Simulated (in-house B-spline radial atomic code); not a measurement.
Whole-atom quantities along the 103-electron series, configuration [Rn] 5f14 6d3. Computed with a B-spline radial code for spherical atoms: non-relativistic Hartree-Fock, average of the configuration, point nuclei.

For ions that NIST doesn't list, the configuration is carried over from the isoelectronic series.

This level leaves out relativity, spin-orbit splitting included, which matters for heavy ions.

```tsv
ion	Z	E/Z² (Eh)	Σ<r²> (bohr²)	n(0)/Z³ (bohr⁻³)	Lamb diamagnetic shielding (ppm)	repulsion over attraction
Sg3+	106	-3.1971	53.506	0.72509	14256.6	0.1561
Bh4+	107	-3.2082	49.11	0.72532	14430.2	0.15546
Hs5+	108	?	?	?	?	?
Mt6+	109	-3.2301	42.517	0.72577	14776.4	0.15412
Ds7+	110	-3.2408	39.909	0.72599	14949.1	0.15341
Rg8+	111	?	?	?	?	?
Cn9+	112	-3.2619	35.581	0.72642	15294	0.15197
Fl11+	114	-3.2826	32.096	0.72685	15638.2	0.15048
Mc12+	115	-3.2927	30.589	0.72706	15810.1	0.14973
Lv13+	116	?	?	?	?	?
Ts14+	117	-3.3127	27.938	0.72747	16153.7	0.14821
Og15+	118	-3.3225	26.765	0.72767	16325.3	0.14745
```

Task: Fill in the row of Hs5+.

Result: E/Z² (Eh): -3.2192; Σ<r²> (bohr²): 45.535; n(0)/Z³ (bohr⁻³): 0.72554; Lamb diamagnetic shielding (ppm): 14603.4; repulsion over attraction: 0.1548.

Task: Fill in the row of Rg8+.

Result: E/Z² (Eh): -3.2514; Σ<r²> (bohr²): 37.618; n(0)/Z³ (bohr⁻³): 0.72621; Lamb diamagnetic shielding (ppm): 15121.6; repulsion over attraction: 0.1527.

Task: Fill in the row of Lv13+.

Result: E/Z² (Eh): -3.3027; Σ<r²> (bohr²): 29.208; n(0)/Z³ (bohr⁻³): 0.72726; Lamb diamagnetic shielding (ppm): 15981.9; repulsion over attraction: 0.14897.

Task: With what power of Z does the column «Σ<r²> (bohr²)» change over this range?

Result: A fit of the logarithm of its size against log Z from Z = 106 to 118 has slope -6.32. Unscreened non-relativistic hydrogenic orbitals would give -2.

Run times: 12 timed runs behind this took 0.1 to 0.34 s of wall time each (median 0.16 s), on one thread (processor not recorded).
